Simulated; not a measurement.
Consider the cleavage of the Si–Si bond: `NC#C[SiH2][SiH3]` + `CC[SeH]` → `CC[Se][SiH3]` + `NC#C[SiH3]`.

Calculated with an electronic-structure code (gas phase, PBE0-D4/def2-TZVP geometries, no zero-point term in ΔE). CCSD(T)/CBS adds triple-zeta CCSD(T) − MP2 to the extrapolated MP2 energy (def2 sets, frozen cores). DFT in def2-TZVPP. B3LYP here is the variant with VWN-RPA as its local correlation; programs differ in this. HSE06 is defined as in plane-wave codes. For Se outer-core shells are correlated without core-valence functions, which leaves a few kJ/mol of doubt a bond. Scalar relativity is left out up to krypton. One conformer a species, not always the lowest.

```json
{"level": "LDA (SPW92)", "ΔE (kJ/mol)": "-42.7", "difference from CCSD(T)/CBS": "15.7"}
{"level": "PBE-D4", "ΔE (kJ/mol)": "-45.1", "difference from CCSD(T)/CBS": "13.3"}
{"level": "revPBE-D4", "ΔE (kJ/mol)": "-47.1", "difference from CCSD(T)/CBS": "11.3"}
{"level": "BLYP-D4", "ΔE (kJ/mol)": "-51.3", "difference from CCSD(T)/CBS": "7.1"}
{"level": "r2SCAN-D4", "ΔE (kJ/mol)": "-52.7", "difference from CCSD(T)/CBS": "5.7"}
{"level": "B97M-V", "ΔE (kJ/mol)": "-47.1", "difference from CCSD(T)/CBS": "11.3"}
{"level": "PBE0-D4", "ΔE (kJ/mol)": "-49.0", "difference from CCSD(T)/CBS": "9.4"}
{"level": "B3LYP-D4", "ΔE (kJ/mol)": "-53.7", "difference from CCSD(T)/CBS": "4.7"}
{"level": "r2SCANh-D4", "ΔE (kJ/mol)": "-53.6", "difference from CCSD(T)/CBS": "4.8"}
{"level": "r2SCAN0-D4", "ΔE (kJ/mol)": "-55.0", "difference from CCSD(T)/CBS": "3.4"}
{"level": "HSE06-D4", "ΔE (kJ/mol)": "-49.1", "difference from CCSD(T)/CBS": "9.3"}
{"level": "CAM-B3LYP-D4", "ΔE (kJ/mol)": "-53.9", "difference from CCSD(T)/CBS": "4.5"}
{"level": "ωB97X-V", "ΔE (kJ/mol)": "-53.3", "difference from CCSD(T)/CBS": "5.1"}
{"level": "ωB97M-V", "ΔE (kJ/mol)": "-58.3", "difference from CCSD(T)/CBS": "0.1"}
{"level": "B2PLYP", "ΔE (kJ/mol)": "-56.9", "difference from CCSD(T)/CBS": "1.5"}
{"level": "PBE-QIDH", "ΔE (kJ/mol)": "-56.3", "difference from CCSD(T)/CBS": "2.1"}
{"level": "PBE", "ΔE (kJ/mol)": "-44.4", "difference from CCSD(T)/CBS": "14.0"}
{"level": "revPBE", "ΔE (kJ/mol)": "-44.4", "difference from CCSD(T)/CBS": "14.0"}
{"level": "BLYP", "ΔE (kJ/mol)": "-49.4", "difference from CCSD(T)/CBS": "9.0"}
{"level": "r2SCAN", "ΔE (kJ/mol)": "-52.7", "difference from CCSD(T)/CBS": "5.7"}
{"level": "PBE0", "ΔE (kJ/mol)": "-48.5", "difference from CCSD(T)/CBS": "9.9"}
{"level": "B3LYP", "ΔE (kJ/mol)": "-52.4", "difference from CCSD(T)/CBS": "6.0"}
{"level": "r2SCANh", "ΔE (kJ/mol)": "-53.6", "difference from CCSD(T)/CBS": "4.8"}
{"level": "r2SCAN0", "ΔE (kJ/mol)": "-54.9", "difference from CCSD(T)/CBS": "3.5"}
{"level": "HSE06", "ΔE (kJ/mol)": "-48.7", "difference from CCSD(T)/CBS": "9.7"}
{"level": "BHLYP", "ΔE (kJ/mol)": "-57.6", "difference from CCSD(T)/CBS": "0.8"}
{"level": "CAM-B3LYP", "ΔE (kJ/mol)": "-53.4", "difference from CCSD(T)/CBS": "5.0"}
{"level": "LC-ωPBE", "ΔE (kJ/mol)": "-50.0", "difference from CCSD(T)/CBS": "8.4"}
{"level": "RPA@PBE/def2-TZVPP", "ΔE (kJ/mol)": "-53.6", "difference from CCSD(T)/CBS": "4.8"}
{"level": "HF/def2-SVP", "ΔE (kJ/mol)": "-59.3", "difference from CCSD(T)/CBS": "-0.9"}
{"level": "CCSD/def2-SVP", "ΔE (kJ/mol)": "-50.3", "difference from CCSD(T)/CBS": "8.1"}
{"level": "CCSD(T)/def2-SVP", "ΔE (kJ/mol)": "-49.8", "difference from CCSD(T)/CBS": "8.6"}
{"level": "MP2/def2-TZVPP", "ΔE (kJ/mol)": "-64.3", "difference from CCSD(T)/CBS": "-5.9"}
{"level": "CCSD(T)/def2-TZVPP", "ΔE (kJ/mol)": "-54.7", "difference from CCSD(T)/CBS": "3.7"}
{"level": "HF/def2-QZVPP", "ΔE (kJ/mol)": "-63.9", "difference from CCSD(T)/CBS": "-5.5"}
{"level": "MP2/def2-QZVPP", "ΔE (kJ/mol)": "-66.5", "difference from CCSD(T)/CBS": "-8.1"}
{"level": "SCS-MP2/def2-QZVPP", "ΔE (kJ/mol)": "-65.1", "difference from CCSD(T)/CBS": "-6.7"}
{"level": "HF/CBS(def2)", "ΔE (kJ/mol)": "-63.9", "difference from CCSD(T)/CBS": "-5.5"}
{"level": "MP2/CBS(def2)", "ΔE (kJ/mol)": "-68.0", "difference from CCSD(T)/CBS": "-9.6"}
{"level": "CCSD/CBS(def2)", "ΔE (kJ/mol)": "-58.8", "difference from CCSD(T)/CBS": "-0.4"}
{"level": "CCSD(T)/CBS", "ΔE (kJ/mol)": "-58.4", "difference from CCSD(T)/CBS": "0"}
```

(1) What do rigid-rotor, harmonic-oscillator terms from PBE0-D4/def2-TZVP frequencies (298.15 K, 1 bar) make of the CCSD(T)/CBS value? (Best estimate.)

Largest T1 diagnostic among the species: 0.013.

Results:

(1) The calculation gave: ΔZPE = +2.1 kJ/mol, ΔH = -56.2 kJ/mol, ΔS = 11 J/(mol·K), ΔG = -59.4 kJ/mol. Modes under 50 cm⁻¹ make the entropy rough.

Leaving LDA and LC-ωPBE aside and taking each functional with its dispersion term where it has one, the values, not all of them listed here, spread over 13.6 kJ/mol, from BHLYP-D4 to PBE-D4. From PBE to PBE0 (25 % exact exchange), in def2-TZVPP and without D4, ΔE moves by −4.1 kJ/mol.

CCSD(T)/CBS has its own doubt, a few kJ/mol and more with outer-core shells, so smaller differences from it don't rank the levels.

Wall times of runs on species here (9 to 12 atoms): revPBE-D4/def2-TZVPP single point (4 runs), 2.2 to 2.7 s each; PBE0-D4/def2-TZVPP single point (4 runs), 2.8 to 3.8 s each; CCSD(T)/def2-SVP single point (4 runs), 2.8 to 7.5 s each; r2SCAN0-D4/def2-TZVPP single point (4 runs), 4.7 to 6.5 s each; wB97M-V/def2-TZVPP single point (4 runs), 12 to 16 s each; PBE0-D4/def2-TZVP vibrational analysis (4 runs), 2 to 3.2 min each. They ran on 2 to 4 threads of Arm Neoverse V1 (where recorded). Some hosts were shared with other jobs. The program was a development build.
